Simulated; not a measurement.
Consider the ligand exchange at a Ge–C bond: `[CH3][GeH]([CH3])[CH3]` + HCl → `[CH3][GeH]([CH3])[Cl]` + CH₄.

Program: an electronic-structure code. Geometries: PBE0-D4/def2-TZVP. ΔE: electronic, gas phase. CBS: MP2 limit from def2 TZ/QZ plus the TZ coupled-cluster correction, frozen cores. This one scheme is used for every species. Functionals use def2-TZVPP. B3LYP here is the variant with VWN-RPA as its local correlation; programs differ in this. For Ge outer-core shells are correlated without core-valence functions, which leaves a few kJ/mol of doubt a bond. Scalar relativity is left out up to krypton.

```json
{"level": "B3LYP-D4", "ΔE (kcal/mol)": "-26.9"}
{"level": "BHLYP-D4", "ΔE (kcal/mol)": "-28.0"}
{"level": "ωB97X-V", "ΔE (kcal/mol)": "-26.3"}
{"level": "SCS-MP2/def2-TZVPP", "ΔE (kcal/mol)": "-25.5"}
```

(1) What does CCSD(T)/CBS give? (Best estimate.)

(2) What do rigid-rotor, harmonic-oscillator terms from PBE0-D4/def2-TZVP frequencies (298.15 K, 1 bar) make of the CCSD(T)/CBS value? (Estimate.)

Largest T1 diagnostic among the species: 0.009.

Answers

(1) Computed: -25.1 kcal/mol. The listed levels differ from it by -1.8, -2.9, -1.2, -0.4 kcal/mol.

(2) The calculation gave: ΔZPE = +1.9 kcal/mol, ΔH = -23.4 kcal/mol, ΔS = 2 J/(mol·K), ΔG = -23.5 kcal/mol.

Leaving LDA and LC-ωPBE aside and taking each functional with its dispersion term where it has one, the values, not all of them listed here, spread over 2.5 kcal/mol, from BHLYP-D4 to revPBE-D4. LDA lies +1.7 kcal/mol from PBE without D4. From BLYP to BHLYP (50 % exact exchange), in def2-TZVPP and without D4, ΔE moves by −1.0 kcal/mol. In def2-TZVPP, CCSD(T) changes the Hartree–Fock value by +5.4 kcal/mol (the triples alone add +0.2 kcal/mol) and MP2 changes it by +4.6 kcal/mol.

CCSD(T)/CBS has its own doubt, a few kJ/mol and more with outer-core shells, so smaller differences from it don't rank the levels.

Wall-clock times of runs on species here (2 to 14 atoms): revPBE-D4/def2-TZVPP single point (4 runs), 0.2 to 1.9 s each; BHLYP-D4/def2-TZVPP single point (4 runs), 0.25 to 3.2 s each; wB97X-V/def2-TZVPP single point (4 runs), 0.6 to 7.5 s each; CCSD(T)/def2-TZVPP single point (4 runs), 0.25 s to 2.8 min each. They ran on 2 to 4 threads of Arm Neoverse V2 or Intel Xeon Platinum 8488C (where recorded). Some hosts were shared, so the times are rough. The program was a development build.
